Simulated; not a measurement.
Exchange energies: the exact (Fock) value of the Kohn-Sham orbitals and density-functional approximations, as 100 (|E| - |E exact|)/|E exact|, negative where the magnitude is too small. Species: Mt4+ [Rn] 5f14 6d5; Sr [Kr] 5s2; Bh14+ [Rn] 5f7. Method: non-relativistic Kohn-Sham, r2SCAN, spin-polarised, spherical densities, point nucleus; meta-GGA in the generalised Kohn-Sham scheme; computed with a radial shooting solver on a logarithmic mesh with Libxc functionals. Every spin shell is full or empty, so the densities are truly spherical. Functionals are evaluated on that one density, not self-consistently.

| functional | Mt4+ | Sr | Bh14+ |
|---|---|---|---|
| exact (hartree) | -568.800 | -101.907 | -541.162 |
| LDA | -3.34 | -5.45 | -3.42 |
| revPBE | -0.30 | -0.25 | -0.29 |
| RPBE | -0.27 | -0.19 | -0.26 |
| OPTX | +2.22 | +0.90 | +2.18 |
| WC | -0.58 | -0.97 | -0.59 |
| AM05 | -3.19 | -5.02 | -3.25 |
| SOGGA | -1.62 | -2.52 | -1.65 |
| G96 | +0.44 | +0.31 | +0.45 |
| EV93 | -0.61 | -0.08 | -0.58 |
| APBE | +0.15 | +0.40 | +0.16 |
| TPSS | -0.53 | -0.15 | -0.51 |
| SCAN | -0.05 | +0.23 | -0.05 |
| Tao-Mo | -0.85 | -0.70 | -0.85 |
| TASK | -1.62 | -2.45 | -1.66 |

Run times: 3 timed runs behind this took 0.21 to 0.34 s of wall time each, on one thread (processor not recorded).
